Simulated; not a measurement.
Problem. Ionisation ladder of astatine, from At66+ to At84+. Each ion is in the ground configuration listed by NIST, and IE = E(next ion) - E(this ion), with E = 0 for the bare nucleus. Calculated with a radial shooting solver on a logarithmic mesh with Libxc functionals: scalar-relativistic Kohn-Sham, r2SCAN, spin-polarised, spherical densities, finite nucleus; open shells are filled with parallel spins first (spin-orbit coupling, left out, can overturn this in heavy ions); meta-GGA in the generalised Kohn-Sham scheme; Fermi nuclear charge, rms radius 5.5391 fm.

species  configuration  IE, Delta-SCF (eV)  <r> HOMO (bohr)
At66+         [Ar] 3d1              7488.5            0.139
At67+             [Ar]              8235.4            0.156
At68+     [Ne] 3s2 3p5              8374.4            0.155
At69+     [Ne] 3s2 3p4                   ?            0.155
At70+     [Ne] 3s2 3p3                   ?            0.154
At71+     [Ne] 3s2 3p2              8847.2            0.153
At72+     [Ne] 3s2 3p1              8985.6            0.153
At73+         [Ne] 3s2              9856.7            0.153
At74+         [Ne] 3s1             10016.5            0.153
At75+             [Ne]               21983           0.0577
At76+     [He] 2s2 2p5               22361           0.0574
At77+     [He] 2s2 2p4               22729           0.0572
At78+     [He] 2s2 2p3                   ?           0.0567
At79+     [He] 2s2 2p2               23661           0.0565
At80+     [He] 2s2 2p1               24038           0.0562
At81+         [He] 2s2               26797           0.0620
At82+         [He] 2s1                   ?           0.0617
At83+             [He]              108395           0.0152
At84+              1s1              110109           0.0151

Estimate the withheld Delta-SCF values.

Solution. At69+: 8510.1 eV (NIST 8330); At70+: 8705.3 eV (NIST 8480); At78+: 23273 eV (NIST 22420); At82+: 27200 eV (NIST 27139.0).

Cost: 19 timed runs behind this needed 0.02 to 0.11 s of wall time each (median 0.07 s), on one thread (processor not recorded).
